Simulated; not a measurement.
**Worked example: CBrF3 + Cd(CH3)(OH) → CHF3O + Cd(CH3)Br**

Gas-phase species: CBrF3 (bromofluoroform) `FC(F)(F)Br`, singlet; Cd(CH3)(OH), singlet; CHF3O `OC(F)(F)F`, singlet; Cd(CH3)Br, singlet. The partners trade Br for OH: C–Br and Cd–OH bonds give way to C–OH and Cd–Br.

Shapes, held fixed at every level: PBE0-D4/def2-TZVP. Programs: an electronic-structure code. Electronic energies: no zero-point or thermal term.

At CCSD(T)/def2-TZVPP; 1 Eh = 2625.50 kJ/mol:

| species | energy (Eh) |
| --- | --- |
| CBrF3 | -2909.963939 |
| Cd(CH3)(OH) | -283.134598 |
| CHF3O | -413.014499 |
| Cd(CH3)Br | -2780.158923 |

Problem. Work out ΔE of the reaction at this level.

Solution. 
1. Products less reactants: (-413.014499) + (-2780.158923) − [(-2909.963939) + (-283.134598)] = -0.074885 Eh = -196.6 kJ/mol.

Other levels give -243.0 (CCSD/def2-SVP) to -191.7 kJ/mol (MP2/def2-TZVPP). No measured value is set beside it here. For atoms past krypton def2 sets carry core potentials with scalar relativity. Relativity is left out for Br. Outer-core shells of Br, Cd are correlated, in sets that cover them unevenly.

Cost: 23 timed runs behind this (inputs of 5 to 7 atoms) needed 1.6 to 60 s of wall time each (median 4.1 s), on 2 to 4 threads of Arm Neoverse V2 (where recorded). Some hosts were shared, so the times are rough. The program was a development build.
